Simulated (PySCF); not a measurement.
Al(F)(OH)2(OH2) (AlFH4O3), SMILES O.[OH][Al]([OH])[F] (of its parts, which are bonded in the computed structure), neutral, multiplicity 1.

The structure is a stationary point at B3LYP-D3(BJ)/def2-SVP. The structure was generated by enumeration; whether it is a known compound was not checked. The values are those of a single conformer.

These are TDA-PBE0/def2-SVPD (PySCF) values and carry that method's errors.

Vertical excitations. Gas-phase values at a fixed geometry.

| state | energy (eV) | λ (nm) | f | main pairs |
|---|---|---|---|---|
| S1 | 6.93 | 179 | 0.009 | HOMO→LUMO 91 % |
| S2 | 7.08 | 175 | 0.044 | HOMO−1→LUMO 92 % |
| S3 | 7.54 | 165 | 0.055 | HOMO−2→LUMO 94 % |
| S4 | 7.81 | 159 | 0.072 | HOMO−3→LUMO 95 % |
| S5 | 8.16 | 152 | 0.020 | HOMO→LUMO+1 79 % |
| S6 | 8.26 | 150 | 0.017 | HOMO−1→LUMO+1 83 % |
| S7 | 8.63 | 144 | 0.026 | HOMO−2→LUMO+1 49 %, HOMO→LUMO+2 25 %, HOMO−1→LUMO+2 8 % |
| S8 | 8.68 | 143 | 0.020 | HOMO→LUMO+2 49 %, HOMO−2→LUMO+1 29 %, HOMO→LUMO+1 9 % |
| S9 | 8.84 | 140 | 0.010 | HOMO−1→LUMO+2 63 %, HOMO−4→LUMO 14 % |
| S10 | 8.86 | 140 | 0.076 | HOMO−4→LUMO 81 % |
| T1 | 6.71 | 185 | 0 | HOMO→LUMO 85 % |
| T2 | 6.84 | 181 | 0 | HOMO−1→LUMO 88 % |
| T3 | 7.28 | 170 | 0 | HOMO−2→LUMO 84 % |
| T4 | 7.53 | 165 | 0 | HOMO−3→LUMO 84 % |
Triplets are in the Tamm–Dancoff approximation.
